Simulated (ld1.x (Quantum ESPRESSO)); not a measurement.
# Pseudopotential generation for Ni (Z = 28): RRKJ, LDA (PZ), scalar-relativistic.

| Property | Result |
| --- | --- |
| Element | Ni |
| Generator | ld1.x (Quantum ESPRESSO) 7.5 |
| Type | norm-conserving RRKJ (Kleinman–Bylander form) |
| Functional | LDA (PZ) |
| Relativity | scalar-relativistic |
| Frozen core | [Ar] |
| Valence charge | 10 |
| Reference configuration | 3d7 4s0 4p0 (charge +3) |
| Partial waves | 4s (bound, empty): rc 1.80 bohr; 4p (bound, empty): rc 1.85 bohr; 3d (bound): rc 0.80 bohr |
| Local potential | all-electron potential smoothed inside 1.70 bohr (lloc = -1) |
| Core correction | Bessel-smoothed model core inside 0.40 bohr |

All-electron outer shells of the reference configuration (LDA (PZ), scalar-relativistic, ld1.x):

```json
{"shell": "3p", "level (eV)": "-110.63", "outermost node (bohr)": "0.27", "outermost maximum (bohr)": "0.64"}
{"shell": "3d", "level (eV)": "-47.38", "outermost node (bohr)": "–", "outermost maximum (bohr)": "0.62"}
{"shell": "4s", "level (eV)": "-33.55", "outermost node (bohr)": "0.90", "outermost maximum (bohr)": "1.88"}
{"shell": "4p", "level (eV)": "-25.40", "outermost node (bohr)": "0.96", "outermost maximum (bohr)": "2.13"}
```

(1) Is a potential produced?

## Answers

(1) No. ld1.x (Quantum ESPRESSO) 7.5 stopped with "compute_phi: phi has nodes before r_c": the RRKJ expansion in Bessel functions gave a pseudo-wave with a node inside its radius. Before that it printed "This function has    1 nodes for 0 < r <    1.809".

Time and hardware: the run behind this lasted 0.06 s of wall time on one thread (processor not recorded).
